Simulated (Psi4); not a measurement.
C₆H₁₄BO₂, charge +1, singlet, geometry from GFN2-xTB (a state made from the parent by changing its charge); CCSD(T)/STO-3G run with Psi4.

Psi4 was given this input:
```
memory 2 GB

molecule mol {
1 1
  C     2.963180    1.184768    0.620944
  C     2.580520    0.148796   -0.420691
  C     3.123483   -1.235771   -0.115631
  O     1.137012    0.072923   -0.495359
  B    -0.000679   -0.118585   -0.066264
  O    -1.138734   -0.373725    0.327274
  C    -2.581144   -0.257779    0.359793
  C    -2.949668    1.175570    0.697980
  C    -3.134673   -0.718855   -0.976587
  H     4.042996    1.301420    0.625637
  H     2.644163    0.870042    1.611905
  H     2.516658    2.149268    0.392757
  H     2.886382    0.473387   -1.421739
  H     2.785956   -1.956953   -0.855579
  H     4.208889   -1.204796   -0.139043
  H     2.806569   -1.564373    0.871447
  H    -2.889039   -0.937524    1.162386
  H    -4.028390    1.250121    0.800129
  H    -2.628582    1.851780   -0.090988
  H    -2.495866    1.482810    1.636798
  H    -2.815829   -0.053206   -1.775328
  H    -2.807062   -1.729912   -1.204591
  H    -4.219868   -0.713091   -0.932646
}

set basis sto-3g
set reference rhf
set freeze_core true
set mp2_type conv
set scf_type pk
set puream true
set d_convergence 1e-8

energy('ccsd(t)')
print_variables()
```

It wrote (shortened):

```
   => Loading Basis Set <=

    Name: STO-3G
    Role: ORBITAL
    Keyword: BASIS

         ---------------------------------------------------------
                                   SCF
               by Justin Turney, Rob Parrish, Andy Simmonett
                          and Daniel G. A. Smith
                              RHF Reference
         ---------------------------------------------------------

  ==> Geometry <==

    Molecular point group: c1
    Full point group: C1

    Geometry (in Angstrom), charge = 1, multiplicity = 1:

       Center              X                  Y                   Z               Mass
    ------------   -----------------  -----------------  -----------------  -----------------
         C            2.963238950070     1.195050664408     0.626689971716    12.000000000000
         C            2.580578950070     0.159078664408    -0.414945028284    12.000000000000
         C            3.123541950070    -1.225488335592    -0.109885028284    12.000000000000
         O            1.137070950070     0.083205664408    -0.489613028284    15.994914619570
         B           -0.000620049930    -0.108302335592    -0.060518028284    11.009305360000
         O           -1.138675049930    -0.363442335592     0.333019971716    15.994914619570
         C           -2.581085049930    -0.247496335592     0.365538971716    12.000000000000
         C           -2.949609049930     1.185852664408     0.703725971716    12.000000000000
         C           -3.134614049930    -0.708572335592    -0.970841028284    12.000000000000
         H            4.043054950070     1.311702664408     0.631382971716     1.007825032230
         H            2.644221950070     0.880324664408     1.617650971716     1.007825032230
         H            2.516716950070     2.159550664408     0.398502971716     1.007825032230
         H            2.886440950070     0.483669664408    -1.415993028284     1.007825032230
         H            2.786014950070    -1.946670335592    -0.849833028284     1.007825032230
         H            4.208947950070    -1.194513335592    -0.133297028284     1.007825032230
         H            2.806627950070    -1.554090335592     0.877192971716     1.007825032230
         H           -2.888980049930    -0.927241335592     1.168131971716     1.007825032230
         H           -4.028331049930     1.260403664408     0.805874971716     1.007825032230
         H           -2.628523049930     1.862062664408    -0.085242028284     1.007825032230
         H           -2.495807049930     1.493092664408     1.642543971716     1.007825032230
         H           -2.815770049930    -0.042923335592    -1.769582028284     1.007825032230
         H           -2.807003049930    -1.719629335592    -1.198845028284     1.007825032230
         H           -4.219809049930    -0.702808335592    -0.926900028284     1.007825032230

  Running in c1 symmetry.

  Rotational constants: A =      0.12336  B =      0.02056  C =      0.01881 [cm^-1]
  Rotational constants: A =   3698.36420  B =    616.22767  C =    563.87418 [MHz]
  Nuclear repulsion =  443.527136339554545

  Charge       = 1
  Multiplicity = 1
  Electrons    = 70
  Nalpha       = 35
  Nbeta        = 35

  ==> Algorithm <==

  SCF Algorithm Type is PK.
  DIIS enabled.
  MOM disabled.
  Fractional occupation disabled.
  Guess Type is SAD.
  Energy threshold   = 1.00e-08
  Density threshold  = 1.00e-08
  Integral threshold = 1.00e-12

  ==> Primary Basis <==

  Basis Set: STO-3G
    Blend: STO-3G
    Number of shells: 41
    Number of basis functions: 59
    Number of Cartesian functions: 59
    Spherical Harmonics?: true
    Max angular momentum: 1

  ==> Integral Setup <==

  Using in-core PK algorithm.
   Calculation information:
      Number of atoms:                  23
      Number of AO shells:              41
      Number of primitives:            123
      Number of atomic orbitals:        59
      Number of basis functions:        59

[...]
  @RHF Final Energy:  -404.62088332648307
    Total Energy =                       -404.6208833264830673
[...]
     4        -0.551963552648977    2.901e-03    0.012565    0.061829    0.061829    0.129064
     5        -0.552012493030669    7.961e-04    0.012588    0.061977    0.061977    0.129096
     6        -0.551998482016688    2.508e-04    0.012593    0.062010    0.062010    0.129058
     7        -0.551997738214114    8.862e-05    0.012593    0.062010    0.062010    0.129051
     8        -0.551999034893816    3.757e-05    0.012594    0.062011    0.062011    0.129048
     9        -0.551998919950721    9.092e-06    0.012594    0.062011    0.062011    0.129048
    10        -0.551998706519394    3.424e-06    0.012594    0.062011    0.062011    0.129048
    11        -0.551998697516282    1.228e-06    0.012594    0.062011    0.062011    0.129048
    12        -0.551998640942720    4.026e-07    0.012594    0.062011    0.062011    0.129048
    13        -0.551998668944805    1.620e-07    0.012594    0.062011    0.062011    0.129048
    14        -0.551998671537231    6.615e-08    0.012594    0.062011    0.062011    0.129048

    Iterations converged.

    Largest TIA Amplitudes:
             10   1        -0.0468302675
             11   0        -0.0330445852
             14   0        -0.0314915376
              8   0         0.0228816444
             22   0        -0.0212502690
             23   1        -0.0196263326
             16   1         0.0190088296
             13   0         0.0174726563
             19   1         0.0167737951
              8   3         0.0129171518

    Largest TIjAb Amplitudes:
     10  10   1   1        -0.0349570542
     25  25   1   1        -0.0326875681
     24  24   0   0        -0.0275005257
     24  25   0   1        -0.0235834329
     25  24   1   0        -0.0235834329
     23  23   7   7        -0.0207458019
     23  23   8   8        -0.0200798831
     13  25   1   1        -0.0192228479
     25  13   1   1        -0.0192228479
     22  22   5   5        -0.0180097900

    SCF energy       (wfn)                    = -404.620883326483067
    Reference energy (file100)                = -404.620883326488297

    Opposite-spin MP2 correlation energy      =   -0.376761307144038
    Same-spin MP2 correlation energy          =   -0.068872475479322
    Singles MP2 correlation energy            =   -0.000000000000000
    MP2 correlation energy                    =   -0.445633782623360
      * MP2 total energy                      = -405.066517109111658

    Opposite-spin CCSD correlation energy     =   -0.492289279853552
    Same-spin CCSD correlation energy         =   -0.059709391683679
    Singles CCSD correlation energy           =    0.000000000000000
    CCSD correlation energy                   =   -0.551998671537231
      * CCSD total energy                     = -405.172881998025503

            **************************
            *                        *
            *        CCTRIPLES       *
            *                        *
            **************************

    Wave function   =    CCSD_T
    Reference wfn   =      RHF

    Nuclear Rep. energy (wfn)                =  443.527136339554545
    SCF energy          (wfn)                = -404.620883326483067
    Reference energy    (file100)            = -404.620883326488297
    CCSD energy         (file100)            =   -0.551998671537231
    Total CCSD energy   (file100)            = -405.172881998025503

    Number of ijk index combinations:             3276
    Approx. words needed per explicit thread:           55296
    Number of threads for explicit ijk threading:    1

    MKL num_threads set to 1 for explicit threading.

    (T) energy                                =   -0.015432227146103
      * CCSD(T) total energy                  = -405.188314225171609

  Variable Map:
  ----------------------------------------------------------------------------
[...]
  Array Variable Map:
  ----------------------------------------------------------------------------
[...]
[...]
```
